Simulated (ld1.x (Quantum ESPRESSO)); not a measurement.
**dysprosium: PAW pseudisation with PBE, scalar-relativistic reference atom.**

ld1.x (Quantum ESPRESSO) 7.5 was run on this input:

```
&input
   title='Dy', zed=66., rel=1, dft='PBE', iswitch=3,
   config='[Xe] 4f9 5d1 6s2 6p0',
   nld=3, rlderiv=3.30, eminld=-6.0, emaxld=5.0, deld=0.02
 /
 &inputp
   pseudotype=3, lpaw=.true., tm=.true., lloc=-1, rcloc=1.45,
   nlcc=.true., rcore=1.10,
   which_augfun='PSQ', rmatch_augfun=1.75,
   file_pseudopw='Dy.UPF', file_wfcaegen='ae.wfc', file_wfcncgen='nc.wfc', file_beta='beta', file_chi='chi', file_wfcusgen='us.wfc'
 /
6
5S  1  0   2.00   0.00  1.65  1.85  0.0
6S  2  0   2.00   0.00  1.65  1.85  0.0
5P  2  1   6.00   0.00  2.45  3.05  0.0
6P  3  1   0.00   0.00  2.45  3.05  0.0
5D  3  2   1.00   0.00  2.40  2.60  0.0
5D  3  2   0.00   0.75  2.40  2.60  0.0
 &test
   configts(1)='5s2 5p6 5d1 6s2 6p0'
 /
```

Command:

```bash
ld1.x < Dy.in > Dy.out
```

Output (shortened: banner, matrices, multipoles, cross overlaps and the repeated all-electron block are left out):

```
[... start of the log left out ...]
     s(6S/6S) =  1.000000  <r> =   3.8868  <r2> =   17.2014  r(max) =   3.3130
     s(6P/6P) =  1.000000  <r> =   5.5645  <r2> =   35.8670  r(max) =   4.4720

     ------------------------ End of All-electron run ------------------------

     --------------------- Generating PAW atomic setup --------------------

      Generating local potential from pseudized AE potential:
      Matching radius rcloc =   1.4500

      Local pseudo, rcloc= 1.434 Estimated cut-off energy=    12.12 Ry

      Computing core charge for nlcc:

       r > 1.10 : true rho core
       r < 1.10 : rho core = a sin(br)/r    a=  13.34  b=   2.41

      Integrated core pseudo-charge :   8.70
      Wfc-us  5S rcutus= 1.841  Estimated cut-off energy=    15.78 Ry
      Wfc-us  6S rcutus= 1.841  Estimated cut-off energy=    30.45 Ry
      Wfc-us  5P rcutus= 3.035  Estimated cut-off energy=     9.64 Ry
      Wfc-us  6P rcutus= 3.035  Estimated cut-off energy=    18.09 Ry
      Wfc-us  5D rcutus= 2.613  Estimated cut-off energy=    16.63 Ry
      Wfc-us  5D rcutus= 2.613  Estimated cut-off energy=    22.36 Ry

     Required augmentation: PSQ   radius:    1.750000

     Q pseudized with Bessel functions
     Expected ecutrho=     128.7039 due to l1=  2   l2=  2

 %%%%%%%%%%%%%%%%%%%%%%%%%%%%%%%%%%%%%%%%%%%%%%%%%%%%%%%%%%%%%%%%%%%%%%%%%%%%%%
     Error in routine new_paw_hamiltonian (1):
     negative rho
 %%%%%%%%%%%%%%%%%%%%%%%%%%%%%%%%%%%%%%%%%%%%%%%%%%%%%%%%%%%%%%%%%%%%%%%%%%%%%%

     stopping ...
```

The run stopped because the spherical valence density built from the smooth waves and the augmentation charge turned negative at some radius.

The run took about 0.27 s on one core of a shared server CPU.
